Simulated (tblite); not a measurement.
C₃H₁₂AsIn, triplet, at the geometry of the source list (GFN-xTB shapes and energies of metal compounds can be far from the true ones) (a higher spin typed on purpose: for a closed-shell molecule this is an excited state); GFN1-xTB with ALPB(water) (tblite).

The tblite input:
```
$ tblite run mol.xyz --method gfn1 --charge 0 --spin 2 --alpb water --json tblite.json --no-restart

# file mol.xyz
17

In     0.06800000     0.43760000     0.80770000
C      2.29200000     0.47700000     0.60500000
H      2.70570000    -0.51210000     0.79990000
H      2.74940000     1.18710000     1.29310000
H      2.54790000     0.77200000    -0.41210000
C     -0.95010000    -1.25880000     1.85050000
H     -1.33480000    -1.93960000     1.09290000
H     -1.78440000    -0.91460000     2.46100000
H     -0.25290000    -1.80350000     2.48470000
C     -1.15000000     2.10770000    -0.04720000
H     -1.97940000     2.37910000     0.60560000
H     -1.55730000     1.77670000    -1.00210000
H     -0.53670000     2.99090000    -0.21900000
As    -0.14720000    -1.12860000    -1.99380000
H      0.74230000    -2.21150000    -2.52250000
H     -0.07770000    -0.45570000    -3.32970000
H     -1.33480000    -1.90360000    -2.47380000
```

What the program printed (banner, timings and long lists left out):

```
xTB calculator
 | screened Coulomb repulsion
 | Coulomb electrostatics
 |  * isotropic Klopman-Ohno-Mataga-Nishimoto electrostatics
 |  * onsite third-order electrostatics
 | DFT-D3(BJ) dispersion correction
 | Interactions (3)
 | [1] alpb/gbsa reaction field model
 | [2] cds contribution to solvation
 | [3] empirical free energy shift and standard state/solvent correction

halogen bonding energy    0.0000000000000E+00 Eh
repulsion energy          1.8109016084109E-01 Eh
dispersion energy        -6.0912553513761E-03 Eh
interaction energy        6.3339095711147E-04 Eh
number of electrons       3.2000000000000E+01 e
integral cutoff           4.0000000000000E+01 bohr

------------------------------------------------------------
  cycle        total energy    energy error   density error
------------------------------------------------------------
      1     -16.13688482657  -1.6312517E+01   5.1418396E-01
      2     -15.62656449516   5.1032033E-01   3.8241329E-01
      3     -15.13825147007   4.8831303E-01   3.8059230E-01
      4     -16.40070436730  -1.2624529E+00   9.9416912E-02
      5     -16.44524748641  -4.4543119E-02   8.6510508E-02
      6     -16.47241617064  -2.7168684E-02   4.3859108E-02
      7     -16.47845584993  -6.0396793E-03   3.0589263E-02
      8     -16.48068891068  -2.2330608E-03   1.6044439E-02
      9     -16.48138949982  -7.0058914E-04   9.3926952E-03
     10     -16.48045464146   9.3485836E-04   1.6828729E-02
     11     -16.48173428450  -1.2796430E-03   4.9400123E-03
     12     -16.48184774913  -1.1346462E-04   9.3510472E-04
     13     -16.48185033130  -2.5821745E-06   5.2985347E-04
     14     -16.48185152681  -1.1955044E-06   1.5378714E-04
     15     -16.48185163548  -1.0866699E-07   1.6039095E-05
------------------------------------------------------------

electronic energy        -1.6657483931922E+01 Eh
total energy             -1.6481851635475E+01 Eh

Post processing:
 | Mayer-Wiberg bond orders

[Info] JSON dump of results written to 'tblite.json'
```
